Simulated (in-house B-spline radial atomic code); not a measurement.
A calculation on Rn6+: its settings, and results tabulated from the run. All numbers are computed (scalar-relativistic (X2C) CAM-B3LYP, spin-polarised, spherical fractional occupations; Fermi nucleus of rms radius 5.6915 fm) with an all-electron radial atomic-structure program (B-spline basis), not measured.

Command:
```bash
python run_scf.py task.json out
```
Settings (nuclear radius in fm, mass in u):
```
Z                86
configuration    [Xe] 4f14 5d10 6s2
hamiltonian      x2c
method           camb3lyp
spin_polarised   True
nucleus          fermi
rms_radius       5.6915
atomic_mass      222.01758
speed_of_light   137.035999084
```

Output (hartree, bohr):
```
 radial grid: 68 intervals, B-splines of order 8, outer radius 28.6567 bohr

 iter        energy (Eh)    residual
    1      -23548.041495    1.05e+00
    2      -23554.414230    3.02e-01
    3      -23556.019330    7.78e-02
    4      -23556.108525    2.43e-02
    5      -23556.118971    8.74e-03
    6      -23556.120208    7.69e-04
    7      -23556.120213    4.33e-04
    8      -23556.120217    2.03e-05
    9      -23556.120217    1.97e-06
   10      -23556.120217    8.12e-08

 total energy                    -23556.12022
 kinetic                           27943.7497
 electron-nucleus                 -59858.1228
 Hartree                            8787.2901
 exact exchange                      -86.8232
 exchange-correlation               -342.2141

 orbital      occ     eigenvalue          <r>       <r^2>       <1/r>       r_max
 1s up      1.000     -3616.2448    0.0141428 0.000285778     123.879    0.008085
 1s down    1.000     -3616.2448    0.0141428 0.000285778     123.879    0.008085
 2s up      1.000      -661.7532    0.0622968  0.00466694     29.3724     0.05321
 2s down    1.000      -661.7532    0.0622968  0.00466694     29.3724     0.05321
 2p up      3.000      -565.1472    0.0572513  0.00403003     22.6483     0.04412
 2p down    3.000      -565.1472    0.0572513  0.00403003     22.6483     0.04412
 3s up      1.000      -164.9086     0.162498   0.0303659     10.4609      0.1509
 3s down    1.000      -164.9086     0.162498   0.0303659     10.4609      0.1509
 3p up      3.000      -137.3620     0.164878    0.031653     8.70265      0.1514
 3p down    3.000      -137.3620     0.164878    0.031653     8.70265      0.1514
 3d up      5.000      -109.3587     0.150519   0.0265108     7.96124      0.1238
 3d down    5.000      -109.3587     0.150519   0.0265108     7.96124      0.1238
 4s up      1.000       -41.6558     0.356563    0.143639     4.37966       0.338
 4s down    1.000       -41.6558     0.356563    0.143639     4.37966       0.338
 4p up      3.000       -32.5461     0.380186    0.164349     3.74365      0.3569
 4p down    3.000       -32.5461     0.380186    0.164349     3.74365      0.3569
 4d up      5.000       -22.0764     0.398583     0.18317     3.32894      0.3626
 4d down    5.000       -22.0764     0.398583     0.18317     3.32894      0.3626
 5s up      1.000       -10.2435     0.769867    0.662965     1.84802       0.721
 5s down    1.000       -10.2435     0.769867    0.662965     1.84802       0.721
 5p up      3.000        -7.5365      0.86675    0.844072     1.56069      0.7987
 5p down    3.000        -7.5365      0.86675    0.844072     1.56069      0.7987
 4f up      7.000       -10.8542     0.406954    0.195971     2.95129       0.321
 4f down    7.000       -10.8542     0.406954    0.195971     2.95129       0.321
 5d up      5.000        -4.3942      1.05514     1.26587     1.24283      0.9315
 5d down    5.000        -4.3942      1.05514     1.26587     1.24283      0.9315
 6s up      1.000        -3.2318      1.69113     3.17615    0.783711       1.577
 6s down    1.000        -3.2318      1.69113     3.17615    0.783711       1.577
```

Cost of the run: 5.5 s on 1 thread of Arm Neoverse N1, on a shared host.

One-electron X2C: radii and densities carry no picture-change correction, so inner-shell <1/r> comes out high (for 1s by about 2 % at Z = 33, 5 % at 54, 10 % at 75, 30 % at 118) and <r> low.
